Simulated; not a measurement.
No56+, 46 electrons, occupied as [Kr] 4d10. Calculated with a radial shooting solver on a logarithmic mesh with Libxc functionals: Dirac Kohn-Sham, BLYP, spin-unpolarised, spherical densities, finite nucleus; Fermi nuclear charge, rms radius 5.9 fm (estimated from 0.836 A^(1/3) + 0.57 fm).

Normalised radial functions P(r) = r R(r) (large component), r in bohr:

```
   r/bohr * 3d5/2, o 4d3/2 (the largest magnitude, 2.95, reaches the edge; | marks zero, & curves that meet)
0.0007065                             &
 0.000891                             &
 0.001133                             &
  0.00144                             &
 0.001831                             &
 0.002327                             &
 0.002935                             &
 0.003731                             &
 0.004743                             &
 0.006029                             &
 0.007604                             &
 0.009666                             &
  0.01229                             |&
  0.01562                             |o*
  0.01986                             | o*
  0.02504                             |   o*
  0.03184                             |    o *
  0.04047                             |       o  *
  0.05145                             |          o    *
  0.06489                             |            o       *
  0.08249                             |            o            *
   0.1049                             |        o                 *
   0.1333                             |o                      *
   0.1695                    o        |                 *
   0.2137            o                |          *
   0.2717         o                   |    *
   0.3454             o               |*
   0.4391                     o       *
   0.5537                          o  *
   0.7039                            o*
   0.8948                             &
```

3d5/2: eigenvalue -7574.4 eV, 0 radial nodes, <r> = 0.122 bohr, 90 % of the charge inside 0.188 bohr. 4d3/2: eigenvalue -3682.5 eV, 1 radial node at r = 0.137 bohr, <r> = 0.269 bohr, 90 % of the charge inside 0.393 bohr.

Timing: the calculation behind this took 0.14 s (wall time) on one thread of Arm Neoverse N1. The host was shared, so the time is rough.
